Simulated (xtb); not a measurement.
BeCl2, charge +2, triplet, at a GFN2-xTB geometry of the parent state (such geometries of metal compounds can be far from the true shape) (a state made from the parent by changing its charge; the spin is typed, not shown lowest); GFN0-xTB in xtb.

xtb was given this input:
```
$ xtb mol.xyz --gfn 0 --chrg 2 --uhf 2 --json

# file mol.xyz
3

Be     0.00000000     0.00000000     0.00000000
Cl    -0.00000000    -0.00000000    -1.79157820
Cl     0.00000000     0.00000000     1.79157820
```

What the program printed (banner, timings and long lists left out):

```
   ID    Z sym.   atoms
    1    4 Be     1
    2   17 Cl     2, 3

           -------------------------------------------------
          |                Calculation Setup                |
           -------------------------------------------------

           -------------------------------------------------
          |                 G F N 0 - x T B                 |
           -------------------------------------------------

          ...................................................
          :                      SETUP                      :
          :.................................................:
          :  # basis functions                  24          :
          :  # atomic orbitals                  22          :
          :  # shells                            8          :
          :  # electrons                        14          :
          :  electronic temp.          300.0000000     K    :
          :  accuracy                    1.0000000          :
          :  -> integral cutoff          0.2500000E+02      :
          :  -> integral neglect         0.1000000E-07      :
          ...................................................

         :::::::::::::::::::::::::::::::::::::::::::::::::::::
         ::                     SUMMARY                     ::
         :::::::::::::::::::::::::::::::::::::::::::::::::::::
         :: total energy              -5.243406928877 Eh    ::
         :: gradient norm              0.021972599050 Eh/a0 ::
         :: HOMO-LUMO gap              7.521236025472 eV    ::
         ::.................................................::
         :: H0 energy                 -8.565160621534 Eh    ::
         :: repulsion energy           0.018901520208 Eh    ::
         :: electrostat energy         3.303250328199 Eh    ::
         :: -> Gsolv                   0.000000000000 Eh    ::
         ::    -> Gsasa                0.000000000000 Eh    ::
         ::    -> Gshift               0.000000000000 Eh    ::
         :: dispersion energy         -0.000398155751 Eh    ::
         :: short-range corr.          0.000000000000 Eh    ::
         :: add. restraining           0.000000000000 Eh    ::
         :: total charge               2.000000000000 e     ::
         :::::::::::::::::::::::::::::::::::::::::::::::::::::

           -------------------------------------------------
          |                Property Printout                |
[...]
        10                         -0.1304398              -3.5494
        11                         -0.1304398              -3.5494
        12                         -0.0654589              -1.7812
        13                         -0.0614394              -1.6719
        14                         -0.0614394              -1.6719
        15                         -0.0613744              -1.6701
        16                         -0.0613744              -1.6701
        17                         -0.0609809              -1.6594
        18                         -0.0609809              -1.6594
        19                         -0.0387749              -1.0551
       ...                                ...                  ...
        22                          1.3548124              36.8663
      -------------------------------------------------------------
                  HL-Gap            0.2764003 Eh            7.5212 eV
             Fermi-level            0.0000000 Eh            0.0000 eV

     #   Z          covCN         q      C6AA      α(0)
     1   4 Be       1.529     0.766    25.889    11.293
     2  17 Cl       0.765     0.617    80.844    13.743
     3  17 Cl       0.765     0.617    80.844    13.743

 Mol. C6AA /au·bohr⁶  :        519.425322
 Mol. C8AA /au·bohr⁸  :      21982.534361
 Mol. α(0) /au        :         38.779392

Wiberg/Mayer (AO) data.
largest (>0.10) Wiberg bond orders for each atom

 ---------------------------------------------------------------------------
     #   Z sym  total        # sym  WBO       # sym  WBO       # sym  WBO
 ---------------------------------------------------------------------------
     1   4 Be   1.755 --     3 Cl   0.877     2 Cl   0.877
     2  17 Cl   1.686 --     1 Be   0.877     3 Cl   0.809
     3  17 Cl   1.686 --     1 Be   0.877     2 Cl   0.809
 ---------------------------------------------------------------------------

Topologies differ in total number of bonds
Writing topology from bond orders to xtbtopo.mol

 dipole moment from electron density (au)
     X       Y       Z
   0.0000   0.0000   0.0000  total (Debye):    0.000

           -------------------------------------------------
          | TOTAL ENERGY               -5.243406928877 Eh   |
          | GRADIENT NORM               0.021972599050 Eh/α |
          | HOMO-LUMO GAP               7.521236025472 eV   |
           -------------------------------------------------

normal termination of xtb
```
